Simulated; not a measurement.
Reactions of C2H9BSi2 (`BC(=C)[SiH2][SiH3]`).

Calculated with an electronic-structure code (gas phase, PBE0-D4/def2-TZVP geometries, no zero-point term in ΔE). CBS: MP2 limit from def2 TZ/QZ plus the TZ coupled-cluster correction, frozen cores. This one scheme is used for every species. DFT in def2-TZVPP. Elements past krypton have def2 core potentials. For Ga, Se, Te outer-core shells are correlated without core-valence functions, which leaves a few kJ/mol of doubt a bond. Scalar relativity is left out up to krypton. Each species was taken in one conformer, which may not be the lowest.

```
                                                                         reaction  PBE0-D4 (eV)  HF/CBS(def2) (eV)
                  `BC(=C)[SiH2][SiH3]` + `[GaH3]` → `[SiH3][SiH2][GaH2]` + `BC=C`         -0.38              -0.26
            `BC(=C)[SiH2][SiH3]` + `OCO[SiH3]` → `BOCO[SiH3]` + `C=C[SiH2][SiH3]`         -1.23              -1.33
   `BC(=C)[SiH2][SiH3]` + `[NH2][AlH][OH]` → `[NH2][AlH][O][SiH2][SiH3]` + `BC=C`         -1.02              -1.37
                    `BC(=C)[SiH2][SiH3]` + `N=C=N` → `BN=C=N` + `C=C[SiH2][SiH3]`         -0.98              -1.02
                      `BC(=C)[SiH2][SiH3]` + `NCF` → `BC(=C)NCF` + `[SiH3][SiH3]`          0.27               0.38
                       `BC(=C)[SiH2][SiH3]` + H₂Te → `[SiH3][SiH2][TeH]` + `BC=C`         -0.69              -0.70
                      `BC(=C)[SiH2][SiH3]` + `O=CO` → `O=CO[SiH2][SiH3]` + `BC=C`         -0.70              -0.98
           `BC(=C)[SiH2][SiH3]` + `CC(O)[SeH]` → `B[Se]C(C)O` + `C=C[SiH2][SiH3]`         -0.94              -0.75
          `BC(=C)[SiH2][SiH3]` + `C1C[SiH2]1` → `BC1C[SiH2]1` + `C=C[SiH2][SiH3]`         -0.47              -0.19
`BC(=C)[SiH2][SiH3]` + `F[SiH2]N[SiH3]` → `BN([SiH3])[SiH2]F` + `C=C[SiH2][SiH3]`         -0.96              -0.95
```

Give the CCSD(T)/CBS values in the same order. (An estimate is asked.)

The calculation gave: -0.33, -1.28, -1.09, -0.94, 0.36, -0.70, -0.81, -0.92, -0.43, -0.99 eV.

Largest T1 diagnostic: 0.017, for `N=C=N`.

Wall-clock times of runs on species here (3 to 14 atoms): PBE0-D4/def2-TZVPP single point (24 runs), 0.25 to 5.5 s each on 2 to 4 threads; CCSD(T)/def2-TZVPP single point (24 runs), 0.75 s to 17 min each on 2 to 4 threads, plus one NVIDIA H100 GPU for one of the runs. They ran on various AMD EPYC, Arm Neoverse and Intel Xeon processors (where recorded). Some hosts and some GPUs were shared, and the program was a development build.
